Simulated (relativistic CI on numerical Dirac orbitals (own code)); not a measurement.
Forbidden lines of Rg XCV

These numbers are calculated, not measured: Dirac-Coulomb-Breit CI, KLI orbitals optimised for each configuration, model QED (radiative potential, 1s self-energy scaled to tabulated hydrogen-like ionisation energies up to Z = 110 and extrapolated), unscaled Slater integrals (own radial code, finite nucleus).

CI space (outside the closed core [Ne]): 3s2.3p5, 3s2.3p4.3d, 3s.3p6, 3s.3p5.3d, 3s.3p4.3d2, 3p6.3d, 3s2.3p4.4s, 3s2.3p3.3d.4p, 3s2.3p4.4p, 3s.3p4.3d.4s, 3s2.3p4.4d, 3p6.4s, 3s2.3p4.4f, 3s.3p5.4s, 3p6.4p, 3s.3p5.4p, 3p5.3d.4p, 3s2.3p4.5s, 3s.3p5.4d, 3s2.3p3.4s.4p, 3s.3p5.4f, 3s2.3p4.5p, 3s2.3p4.5d, 3s2.3p4.5f, 3s2.3p4.5g, 3s.3p4.4s2, 3s2.3p4.6s, 3s2.3p4.6p, 3s2.3p3.3d2, 3s2.3p2.3d3, 3s.3p3.3d3, 3s2.3p2.3d2.4s, 3s2.3p2.3d2.4p, 3s2.3p2.3d2.4d, 3p5.3d2, 3p4.3d3, 3p4.3d2.4s, 3p4.3d2.4p, 3p4.3d2.4d, 3s2.3p3.3d.4s, 3s.3p3.3d2.4s, 3s2.3p2.3d.4s2, 3s2.3p2.3d.4s.4p, 3s2.3p2.3d.4s.4d, 3p5.3d.4s, 3p4.3d.4s2, 3p4.3d.4s.4p, 3p4.3d.4s.4d, 3s2.3p3.4s2, 3s.3p3.3d.4s2, 3s2.3p2.4s2.4p, 3s2.3p2.4s2.4d, 3s2.3p3.4p2, 3s2.3p2.3d.4p2, 3s.3p3.3d.4p2, 3s2.3p2.4s.4p2, 3s2.3p2.4p3, 3s2.3p2.4p2.4d. Double excitations out of closed p, d and f shells are left out; levels of such configurations are missing from the list, as are those of other unlisted configurations, and high levels can miss mixing partners. These lack a partner that the ground configuration has and come out too high: 3s2.3p4.4f, 3s.3p5.4p, 3s2.3p4.5s, 3s.3p5.4d, 3s.3p5.4f.

```
λ vac (Å)                      Lower                       Upper  Type   A (s⁻¹)  log gf
   3.4599    3s2.3p3.3d2 2G°_7/2 [8]    3s.3p3.3d3 4D°_7/2 [174]    E2  4.92e+10   -3.15
   3.4600    3s2.3p3.3d2 2F°_5/2 [9]    3s.3p3.3d3 4D°_7/2 [174]    E2  2.42e+10   -3.46
   3.4693   3s2.3p3.3d2 4D°_1/2 [10]    3s.3p3.3d3 4D°_3/2 [172]    E2  3.09e+10   -3.65
   3.5057   3s2.3p3.3d2 2P°_3/2 [11]    3s.3p3.3d3 4D°_7/2 [174]    E2  1.54e+10   -3.64
   4.3803  3s2.3p3.3d2 4G°_11/2 [39]   3s2.3p3.3d2 2G°_9/2 [264]    M1  5.65e+10   -2.79
   4.3827     3s2.3p4.3d 2F_7/2 [12]      3s2.3p4.3d 2F_7/2 [95]    M1  1.56e+10   -3.44
   4.3854     3s2.3p4.3d 4F_9/2 [13]      3s2.3p4.3d 2F_7/2 [95]    M1  5.90e+10   -2.87
   4.4179     3s2.3p4.3d 2F_7/2 [12]      3s2.3p4.3d 2F_5/2 [91]    M1  1.09e+11   -2.72
   4.4249     3s2.3p4.3d 2F_7/2 [12]      3s2.3p4.3d 2G_9/2 [89]    M1  1.56e+10   -3.34
   4.4276     3s2.3p4.3d 4F_9/2 [13]      3s2.3p4.3d 2G_9/2 [89]    E2  1.41e+10   -3.38
   4.4276     3s2.3p4.3d 4F_9/2 [13]      3s2.3p4.3d 2G_9/2 [89]    M1  6.88e+10   -2.69
   4.4323        3s2.3p5 2P°_3/2 [1]        3s2.3p5 2P°_1/2 [58]    E2  3.78e+10   -3.65
   4.4323        3s2.3p5 2P°_3/2 [1]        3s2.3p5 2P°_1/2 [58]    M1  1.69e+11   -3.00
   4.4442      3s2.3p4.3d 4D_5/2 [3]      3s2.3p4.3d 2G_7/2 [65]    E2  9.05e+09   -3.67
   4.4442      3s2.3p4.3d 4D_5/2 [3]      3s2.3p4.3d 2G_7/2 [65]    M1  1.19e+10   -3.55
   4.4444      3s2.3p4.3d 2F_7/2 [4]      3s2.3p4.3d 4F_5/2 [66]    M1  1.15e+11   -2.69
   4.4456      3s2.3p4.3d 2F_7/2 [4]      3s2.3p4.3d 2G_7/2 [65]    E2  1.63e+10   -3.41
   4.4456      3s2.3p4.3d 2F_7/2 [4]      3s2.3p4.3d 2G_7/2 [65]    M1  7.19e+10   -2.77
   4.4545     3s2.3p4.3d 2F_7/2 [12]      3s2.3p4.3d 4D_7/2 [84]    M1  5.23e+10   -2.90
   4.4572     3s2.3p4.3d 4F_9/2 [13]      3s2.3p4.3d 4D_7/2 [84]    M1  6.67e+10   -2.80
   4.4581      3s2.3p4.3d 4D_5/2 [3]      3s2.3p4.3d 4F_3/2 [64]    M1  1.17e+11   -2.85
   4.4603     3s2.3p4.3d 2P_1/2 [14]      3s2.3p4.3d 2P_3/2 [88]    M1  7.47e+10   -3.05
   4.4641   3s2.3p3.3d2 4G°_9/2 [19]  3s2.3p3.3d2 4H°_11/2 [124]    E2  1.36e+10   -3.31
   4.4663     3s2.3p4.3d 2D_5/2 [15]      3s2.3p4.3d 2F_7/2 [95]    M1  1.87e+10   -3.35
   4.4709  3s2.3p3.3d2 2H°_11/2 [21]  3s2.3p3.3d2 2I°_13/2 [133]    E2  1.53e+10   -3.19
   4.4709  3s2.3p3.3d2 2H°_11/2 [21]  3s2.3p3.3d2 2I°_13/2 [133]    M1  2.75e+10   -2.94
   4.4794   3s2.3p3.3d2 2D°_5/2 [41]   3s2.3p3.3d2 2F°_5/2 [249]    M1  5.58e+10   -3.00
   4.4824   3s2.3p3.3d2 4G°_9/2 [19]   3s2.3p3.3d2 6F°_9/2 [119]    M1  9.48e+10   -2.54
   4.4827  3s2.3p3.3d2 2H°_11/2 [21]  3s2.3p3.3d2 2H°_11/2 [130]    M1  7.00e+10   -2.60
   4.4835  3s2.3p3.3d2 4G°_11/2 [39]  3s2.3p3.3d2 4H°_13/2 [238]    M1  2.77e+10   -2.93
   4.4859     3s2.3p4.3d 2D_5/2 [15]      3s2.3p4.3d 2D_5/2 [93]    M1  5.21e+10   -3.03
   4.4928   3s2.3p3.3d2 4F°_7/2 [20]   3s2.3p3.3d2 6F°_5/2 [120]    M1  5.79e+10   -2.98
   4.5028     3s2.3p4.3d 2D_5/2 [15]      3s2.3p4.3d 2F_5/2 [91]    M1  5.34e+10   -3.01
   4.5048     3s2.3p4.3d 2P_3/2 [16]      3s2.3p4.3d 2D_5/2 [93]    M1  5.06e+10   -3.03
   4.5111  3s2.3p3.3d2 2H°_11/2 [21]  3s2.3p3.3d2 4H°_11/2 [124]    M1  1.88e+10   -3.16
   4.5188      3s2.3p4.3d 2D_3/2 [6]      3s2.3p4.3d 4F_3/2 [64]    M1  4.91e+10   -3.22
   4.5242   3s2.3p3.3d2 2D°_5/2 [41]   3s2.3p3.3d2 4D°_7/2 [237]    M1  5.39e+10   -2.88
   4.5263  3s2.3p3.3d2 4G°_11/2 [39]  3s2.3p3.3d2 6F°_11/2 [231]    M1  8.79e+10   -2.49
   4.5272   3s2.3p3.3d2 4D°_3/2 [23]   3s2.3p3.3d2 6F°_5/2 [120]    M1  5.02e+10   -3.03
   4.5307   3s2.3p3.3d2 2F°_7/2 [42]   3s2.3p3.3d2 4D°_7/2 [237]    M1  6.62e+10   -2.79
   4.5324     3s2.3p4.3d 2P_3/2 [16]      3s2.3p4.3d 2P_3/2 [88]    M1  3.69e+10   -3.34
   4.5712     3s2.3p4.3d 2D_5/2 [17]      3s2.3p4.3d 4D_7/2 [84]    M1  4.89e+10   -2.91
   4.5735   3s2.3p3.3d2 4F°_9/2 [43]  3s2.3p3.3d2 6F°_11/2 [231]    M1  6.38e+10   -2.62
   4.5749   3s2.3p3.3d2 2F°_7/2 [45]   3s2.3p3.3d2 4F°_9/2 [248]    M1  6.55e+10   -2.69
   4.5756   3s2.3p3.3d2 2G°_9/2 [29]  3s2.3p3.3d2 4H°_11/2 [124]    M1  2.29e+10   -3.06
```

Terms are leading LS components. Brackets give the number of a level in order of energy, since labels repeat. The list gives strong lines, with weight on those to low levels, among the lowest 400 of 10106 levels, so that lines to higher ones, which can be the strongest, are missing. Levels whose partners in the same complex of configurations lie outside the list can be far off, and so can their lines. Rates are taken at the computed energies, electric ones in the length gauge.

At this charge energies of transitions that change n are usually good to better than 1 %, and those within a shell (Δn = 0) to a few per cent.

LS names give the leading component of a level, which can be under half, so a name can repeat, a term be missing and a line seem to break the LS rules.

Run time: the calculation behind this needed 14 s on one thread of Arm Neoverse V1. The host was shared with other jobs, which can slow a run.
